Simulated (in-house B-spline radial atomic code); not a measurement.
Ionisation energies along the 21-electron series, configuration 1s2 2s2 2p6 3s2 3p6 3d3/2(3), as differences of self-consistent energies. Dirac energy differences include first-order Breit, QED and recoil terms. NIST's values go from ground level to ground level; the uncertainty of those that are theory runs from under 0.1 % in few-electron ions to several per cent in heavy many-electron ones. Computed with a radial B-spline atomic code at the basis-set limit: Dirac-Hartree-Fock, jj configuration that fills j = l - 1/2 first, finite nuclei.

A number in brackets counts the electrons of a j subshell.

| ion | configuration after | ionisation energy (eV) | IE/(q+1)² (eV) | -ε less Coulomb ΔSCF (eV) | Breit and QED recoil part (eV) | tabulated value (eV) | tabulated kind | computed minus tabulated (eV) |
| --- | --- | --- | --- | --- | --- | --- | --- | --- |
| Th69+ | [Ar] 3d3/2(2) | 8358.3 | 1.7058 | 2.3476 | -9.506 | 8350 | tabulated theory | 8 |
| Pa70+ | [Ar] 3d3/2(2) | 8593.4 | 1.7047 | 2.3525 | -9.9141 | 8590 | tabulated theory | 3 |
| U71+ | [Ar] 3d3/2(2) | ? | ? | ? | ? | ? | tabulated theory | ? |
| Np72+ | [Ar] 3d3/2(2) | 9074.0 | 1.7028 | 2.3623 | -10.766 | 9070 | tabulated theory | 4 |
| Pu73+ | [Ar] 3d3/2(2) | 9319.6 | 1.7019 | 2.3673 | -11.211 | 9310 | tabulated theory | 10 |
| Am74+ | [Ar] 3d3/2(2) | 9568.7 | 1.7011 | 2.3722 | -11.668 | 9560 | tabulated theory | 9 |
| Cm75+ | [Ar] 3d3/2(2) | 9821.2 | 1.7004 | 2.3771 | -12.138 | 9820 | tabulated theory | 1 |
| Bk76+ | [Ar] 3d3/2(2) | 10077.4 | 1.6997 | 2.3821 | -12.621 | 10070 | tabulated theory | 7 |
| Cf77+ | [Ar] 3d3/2(2) | 10337.1 | 1.6991 | 2.387 | -13.117 | 10330 | tabulated theory | 7 |
| Es78+ | [Ar] 3d3/2(2) | 10600.3 | 1.6985 | 2.392 | -13.627 | 10590 | tabulated theory | 10 |
| Fm79+ | [Ar] 3d3/2(2) | 10867.1 | 1.698 | 2.397 | -14.15 | 10860 | tabulated theory | 7 |
| Md80+ | [Ar] 3d3/2(2) | ? | ? | ? | ? | ? | tabulated theory | ? |
| No81+ | [Ar] 3d3/2(2) | 11411.6 | 1.6971 | 2.4069 | -15.239 | 11410 | tabulated theory | 2 |
| Lr82+ | [Ar] 3d3/2(2) | 11689.2 | 1.6968 | 2.4119 | -15.805 | 11680 | tabulated theory | 9 |
| Rf83+ | [Ar] 3d3/2(2) | ? | ? | ? | ? | ? | tabulated theory | ? |
| Db84+ | [Ar] 3d3/2(2) | 12255.4 | 1.6962 | 2.4218 | -16.98 | 12250 | tabulated theory | 5 |
| Sg85+ | [Ar] 3d3/2(2) | 12544.0 | 1.696 | 2.4268 | -17.59 | 12540 | tabulated theory | 4 |

(1) Fill in the row of U71+.

(2) Fill in the row of Md80+.

(3) Fill in the row of Rf83+.

Results:

(1) ionisation energy (eV): 8832.0; IE/(q+1)² (eV): 1.7037; -ε less Coulomb ΔSCF (eV): 2.3574; Breit and QED recoil part (eV): -10.334; tabulated value (eV): 8830; computed minus tabulated (eV): 2.

(2) ionisation energy (eV): 11137.5; IE/(q+1)² (eV): 1.6975; -ε less Coulomb ΔSCF (eV): 2.4019; Breit and QED recoil part (eV): -14.688; tabulated value (eV): 11130; computed minus tabulated (eV): 8.

(3) ionisation energy (eV): 11970.5; IE/(q+1)² (eV): 1.6965; -ε less Coulomb ΔSCF (eV): 2.4169; Breit and QED recoil part (eV): -16.385; tabulated value (eV): 11960; computed minus tabulated (eV): 10.

Time and hardware: 34 timed runs behind this took 0.19 to 0.6 s of wall time each (median 0.29 s), on one thread (processor not recorded).
